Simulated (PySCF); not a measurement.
Species: difluoroiodomethane, CHF2I.
SMILES with atom numbers: `[F:1][CH:2]([F:3])[I:4]` (hydrogens: H5 on C2)

Structure used (PBE0-D3(BJ)/def2-SVP), in Å, numbered top down from 1:
```
atom  x, y, z in Å
F1     0.8890    1.0585    0.0106
C2     0.1578   -0.0397   -0.1229
F3     0.7863   -1.0542    0.4545
I4    -1.7811    0.2520    0.8172
H5    -0.0278   -0.2540   -1.1866
```

Method: PySCF, PBE0-D3(BJ)/def2-SVP geometry optimisation, gas phase, def2 core potentials past Kr.

Take the most abundant isotopes and a rigid rotor. 

Q: Give the principal moments of inertia and the rotational constants in GHz.

A: Ia = 49.19, Ib = 244.79, Ic = 284.34 u·Å²; 505379 MHz·u·Å²/I gives 10274, 2065 and 1777 MHz, that is A = 10.274, B = 2.0646, C = 1.7774 GHz.

Q: Classify the top.

A: A near-prolate asymmetric top: κ = (2 × 2065 − 10274 − 1777)/(10274 − 1777) = -0.93.

Q: Is it planar, by Δ = Ic − Ia − Ib?

A: Not planar: Δ = Ic − Ia − Ib = -9.64 u·Å². For a rigid frame Δ = −2 Σ m c², so Σ m c² = 4.82 u·Å² lies off the ab plane: 2.24 from hydrogen and 2.58 from heavier atoms. The atom farthest from that plane is 1.49 Å away.

Q: Where do the levels up to J = 5 lie, in K?

A: Above 0(0,0), as E/k:
J = 1: 1(0,1) 0.184, 1(1,1) 0.578, 1(1,0) 0.592
J = 2: 2(0,2) 0.553, 2(1,2) 0.933, 2(1,1) 0.975, 2(2,1) 2.157, 2(2,0) 2.157
J = 3: 3(0,3) 1.105, 3(1,3) 1.466, 3(1,2) 1.548, 3(2,2) 2.710, 3(2,1) 2.712, 3(3,1) 4.714, 3(3,0) 4.714
J = 4: 4(0,4) 1.839, 4(1,4) 2.175, 4(1,3) 2.313, 4(2,3) 3.447, 4(2,2) 3.452, 4(3,2) 5.453, 4(3,1) 5.453, 4(4,1) 8.258, 4(4,0) 8.258
J = 5: 5(0,5) 2.753, 5(1,5) 3.061, 5(1,4) 3.267, 5(2,4) 4.368, 5(2,3) 4.380, 5(3,3) 6.376, 5(3,2) 6.376, 5(4,2) 9.181, 5(4,1) 9.181, 5(5,1) 12.788, 5(5,0) 12.788

Q: Predict some low-J microwave lines.

A: The dipole components are |μa| = 0.11 D, |μb| = 0.00 D, |μc| = 1.32 D; the mirror of this Cs structure is the ac plane, so μb vanishes by symmetry and there are no b-type lines. Intensities carry the squares of the components, which stand as 0.01 : 1.00 (a : c). Some lines, for components of 0.1 D or more:

```csv
type,branch,"J(Ka,Kc)",MHz,lower level (cm⁻¹)
c,Q,"2(1,2) ← 2(0,2)",7929,0.384
c,R,"1(1,0) ← 0(0,0)",12338,0.000
a,R,"4(1,4) ← 3(1,3)",14779,1.019
a,R,"4(1,3) ← 3(1,2)",15927,1.076
a,R,"5(1,5) ← 4(1,4)",18461,1.512
a,R,"5(2,4) ← 4(2,3)",19193,2.396
a,R,"5(4,1) ← 4(4,0)",19226,5.740
a,R,"5(3,3) ← 4(3,2)",19234,3.790
c,Q,"3(2,2) ← 3(1,2)",24201,1.076
c,R,"2(2,0) ← 1(1,0)",32606,0.412
c,R,"3(2,2) ← 2(1,2)",37014,0.649
c,Q,"4(3,2) ← 4(2,2)",41677,2.399
c,Q,"3(3,1) ← 3(2,1)",41731,1.885
c,R,"4(4,0) ← 3(3,0)",73837,3.277
c,Q,"5(5,1) ← 5(4,1)",75158,6.381
c,R,"5(4,1) ← 4(3,1)",77681,3.790
c,R,"5(5,1) ← 4(4,1)",94385,5.740
```

Q: Estimate the classical rotational partition function at 50 K, 298.15 K and 500 K.

A: Point group Cs, symmetry number σ = 1; q = (√π/σ)·√((kT/h)³/(ABC)), k/h = 20836.6 MHz/K: 9710 at 50 K, 141000 at 298.15 K, 307000 at 500 K.

No PBE0-D3(BJ)/def2-SVP frequencies stand behind this structure, so it isn't proved a minimum. Zero-point vibration and centrifugal distortion are left out. Quadrupole hyperfine structure (127I) is left out.

Timing: the PBE0-D3(BJ)/def2-SVP geometry optimisation behind this (5 atoms in its input) took 28 s on one thread of Arm Neoverse N1, with a peak memory of 0.32 GiB. The host was shared, so the time is rough.
